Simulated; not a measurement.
Several starts with the same atoms were relaxed. TiBr4, drawn as [Br][Ti]([Br])([Br])[Br]. Multiplicity 1 throughout.

Atoms are numbered as in this geometry, which each start damages in one way:

```xyz
5

Ti     0.0000     0.0015     0.0019
Br     1.8524    -0.5411    -1.3288
Br     0.6953     0.3349     2.2071
Br    -0.9966     1.9573    -0.8080
Br    -1.5510    -1.7525    -0.0723
```
Charge 0, spin multiplicity 1.

Level of theory: PBE0/def2-TZVP, restricted.

```json
[
 {"": "A", "start": "every atom displaced at random, sigma 0.10 A", "first stationary point": "minimum", "final structure": "same bonds", "point group": "Td", "ΔE (kcal/mol)": "0.0"},
 {"": "B", "start": "every atom displaced at random, sigma 0.30 A", "first stationary point": "minimum", "final structure": "same bonds", "point group": "Td", "ΔE (kcal/mol)": "0.0"},
 {"": "C", "start": "positions of Ti1 and Br5 exchanged", "first stationary point": "minimum", "final structure": "same bonds", "point group": "Td", "ΔE (kcal/mol)": "0.0"},
 {"": "D", "start": "all coordinates scaled by 1.25", "first stationary point": "minimum", "final structure": "same bonds", "point group": "Td", "ΔE (kcal/mol)": "0.0"},
 {"": "E", "start": "all coordinates scaled by 0.88", "first stationary point": "minimum", "final structure": "same bonds", "point group": "Td", "ΔE (kcal/mol)": "0.0"},
 {"": "F", "start": "every atom displaced at random, sigma 0.20 A", "first stationary point": "minimum", "final structure": "same bonds", "point group": "Td", "ΔE (kcal/mol)": "0.0"},
 {"": "G", "start": "bond Ti1-Br2 stretched by 0.5 A", "first stationary point": "minimum", "final structure": "same bonds", "point group": "Td", "ΔE (kcal/mol)": "0.0"}
]
```

ΔE is the electronic energy of the final structure above the lowest one found. Bonds are judged by distance (1.2 times the sum of covalent radii, 1.32 for bridging hydrogen, 1.5 where pieces are held stiffly; atoms across a flat four-ring of two O, N, S or halogen bridges, and doubly bridged s-block atoms, are not joined). An optimiser finds the nearest stationary point, so a lower structure may exist.
